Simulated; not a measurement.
All-electron atom: the palladium ion Pd4+ in [Kr] 4d6. Method: Dirac Kohn-Sham, PBE, spin-unpolarised, spherical densities, finite nucleus; open shells fill j = l - 1/2 first; Fermi nuclear charge, rms radius 4.5318 fm; computed with a radial shooting solver on a logarithmic mesh with Libxc functionals.

Spin-orbit splittings of the eigenvalues, e(l+1/2) - e(l-1/2), with zeta = 2 splitting/(2l+1) and mean radii in bohr:

shell  occ.  splitting (eV)  zeta (eV)  <r> j=l-1/2  <r> j=l+1/2
2p        6           159.4      106.3       0.1171       0.1221
3p        6           27.80      18.53       0.3711       0.3819
3d       10           5.546      2.219       0.3554       0.3589
4p        6           4.689      3.126       0.9944        1.022
4d        6          0.6250     0.2500        1.245        1.256

Timing: the calculation behind this took 0.14 s of wall time on one thread (processor not recorded).
